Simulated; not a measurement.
Reactions of `CB[BH][AlH][NH2]`.

Calculated with an electronic-structure code (gas phase, PBE0-D4/def2-TZVP geometries, no zero-point term in ΔE). CBS: MP2 limit from def2 TZ/QZ plus the TZ coupled-cluster correction, frozen cores. This one scheme is used for every species. Functionals use def2-TZVPP. For Se outer-core shells are correlated without core-valence functions, which leaves a few kJ/mol of doubt a bond. Scalar relativity is left out up to krypton. One conformer a species, not always the lowest. Close contacts that the SMILES don't draw, and that count in the energies: H···B 1.32 Å in `CB[BH][AlH][NH2]`.

```tsv
reaction	CCSD(T)/CBS(def2) (kJ/mol)
`CB[BH][AlH][NH2]` + `C=N` → `C=[N][AlH][NH2]` + `BBC`	?
`CB[BH][AlH][NH2]` + `C[SiH2]Cl` → `[NH2][AlH][CH2][SiH2]Cl` + `BBC`	28
`CB[BH][AlH][NH2]` + silanol → `CBBO` + `[NH2][AlH][SiH3]`	2
`CB[BH][AlH][NH2]` + H₂Se → `[NH2][AlH][SeH]` + `BBC`	-78
`CB[BH][AlH][NH2]` + `C[O][AlH2]` → `CBBOC` + `[NH2][AlH][AlH2]`	54
```

(1) Fill in the missing values. (An estimate is asked.)

Largest T1 diagnostic: 0.013, for `CBBOC`.

Results:

(1) Computed: `CB[BH][AlH][NH2]` + `C=N` → `C=[N][AlH][NH2]` + `BBC`: -19.9 kJ/mol.

Wall-clock times of runs on species here (3 to 13 atoms): PBE0-D4/def2-TZVPP single point (14 runs), 0.56 to 3.3 s each; PBE0-D4/def2-TZVP vibrational analysis (13 runs), 4.5 s to 2.9 min each. They ran on 2 to 4 threads of various AMD EPYC, Arm Neoverse and Intel Xeon processors (where recorded). Some hosts were shared, and the program was a development build.
